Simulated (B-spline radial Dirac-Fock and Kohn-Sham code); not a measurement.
## Diagram lines of Lr⁴⁺

System: the Lr⁴⁺ ion in the configuration [Rn] 5f13.

The run's input, task.json:

```json
{"items": [{
  "Z": 103,
  "q": 4,
  "cfg": [[1, 0, 2], [2, 0, 2], [2, 1, 6], [3, 0, 2], [3, 1, 6], [3, 2, 10], [4, 0, 2], [4, 1, 6], [4, 2, 10], [4, 3, 14], [5, 0, 2], [5, 1, 6], [5, 2, 10], [5, 3, 13], [6, 0, 2], [6, 1, 6]],
  "A": 266,
  "rrms": 5.9465,
  "do": ["binding"]
}]}
```

Command: `python xray_run.py task.json out`

The computed values come from a radial B-spline solver: ΔSCF Dirac-Fock with Breit, self-energy and vacuum polarisation, finite nucleus, configuration average. A line energy is the difference of two single-hole energies; the list is a selection of electric-dipole transitions between resolved j subshells. Correlation and solid-state effects are left out.

| line | energy (eV) | wavelength (Å) |
| --- | --- | --- |
| K-N3 | 151430.6 | 0.081875 |
| K-N2 | 150983.9 | 0.082118 |
| K-M3 | 147086.1 | 0.084294 |
| K-M2 | 145474.9 | 0.085227 |
| K-L3 | 130598.9 | 0.094935 |
| K-L2 | 123854.0 | 0.10011 |
| L1-O3 | 29779.7 | 0.41634 |
| L2-O4 | 28924.3 | 0.42865 |
| L1-N3 | 28565.9 | 0.43403 |
| L1-N2 | 28119.2 | 0.44092 |
| L2-N4 | 27907.5 | 0.44427 |
| L2-N1 | 26917.4 | 0.46061 |
| L1-M3 | 24221.5 | 0.51188 |
| L2-M4 | 23924.1 | 0.51824 |
| L1-M2 | 22610.2 | 0.54835 |
| L3-O5 | 22196.8 | 0.55857 |
| L3-O1 | 21838.3 | 0.56774 |
| L3-N5 | 21240.6 | 0.58371 |
| L2-M1 | 21167.8 | 0.58572 |
| L3-N4 | 21162.7 | 0.58586 |
